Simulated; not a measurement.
Values are calculated unless marked as measured or tabulated.
Fr IV, configuration [Hg] 6p4.

Code: a radial shooting solver on a logarithmic mesh with Libxc functionals. Model: scalar-relativistic Kohn-Sham, LDA (Slater exchange, Perdew-Wang correlation), spin-polarised, spherical densities, finite nucleus; open shells are filled with parallel spins first (spin-orbit coupling, left out, can overturn this in heavy ions); Fermi nuclear charge, rms radius 5.6951 fm.

Energy parts (eV):
| part | energy |
|---|---|
| total | -659435.64 |
| kinetic | 758317.97 |
| electron-nucleus | -1653726.28 |
| Hartree | 247251.11 |
| exchange-correlation | -11278.45 |

Orbitals (lengths in bohr, moments of r in powers of bohr; r(max) is where P^2 peaks):
orbital  occ.  eigenvalue (eV)       <r^4>   <1/r>    r(max)
1s up       1        -101260.5   2.630e-07   111.2  0.008963
1s down     1        -101260.5   2.630e-07   111.2  0.008963
2s up       1        -18551.23  0.00003698   26.19   0.05257
2s down     1        -18551.19  0.00003698   26.19   0.05257
2p up       3        -15700.71  0.00003197   22.50   0.04427
2p down     3        -15700.67  0.00003197   22.50   0.04427
3s up       1        -4597.237    0.001314   9.689    0.1484
3s down     1        -4597.196    0.001314   9.689    0.1484
3p up       3        -3793.482    0.001508   8.635    0.1498
3p down     3        -3793.437    0.001508   8.635    0.1498
3d up       5        -3032.364    0.001159   8.063    0.1221
3d down     5        -3032.321    0.001159   8.063    0.1221
4s up       1        -1132.716     0.02756   4.207    0.3318
4s down     1        -1132.651     0.02755   4.207    0.3318
4p up       3        -869.4353     0.03750   3.746    0.3521
4p down     3        -869.3656     0.03749   3.746    0.3521
4d up       5        -583.4489     0.04848   3.380    0.3562
4d down     5        -583.3728     0.04846   3.380    0.3562
4f up       7        -272.7747     0.06419   3.019    0.3138
4f down     7        -272.6940     0.06415   3.020    0.3138
5s up       1        -249.7923      0.5581   1.845    0.7033
5s down     1        -249.6215      0.5573   1.845    0.7033
5p up       3        -171.6483      0.9412   1.592    0.7819
5p down     3        -171.4542      0.9368   1.593    0.7819
5d up       5         -85.6606       2.294   1.275    0.9070
5d down     5         -85.3110       2.252   1.279    0.9063
6s up       1         -55.5061       15.07  0.7613     1.561
6s down     1         -54.2925       14.97  0.7655     1.553
6p up       3         -37.6946       32.91  0.6182     1.866
6p down     1         -36.3639       33.78  0.6173     1.861

The highest occupied level is 6p down at -36.364 eV. The spin density at the nucleus is -13.29 e/bohr^3 (1s -1.40, 2s 0.38, 3s 0.30, 4s -0.05, 5s -0.30, 6s -12.22).

Time and hardware: the run behind this took 0.31 s (wall time) on one thread (processor not recorded).
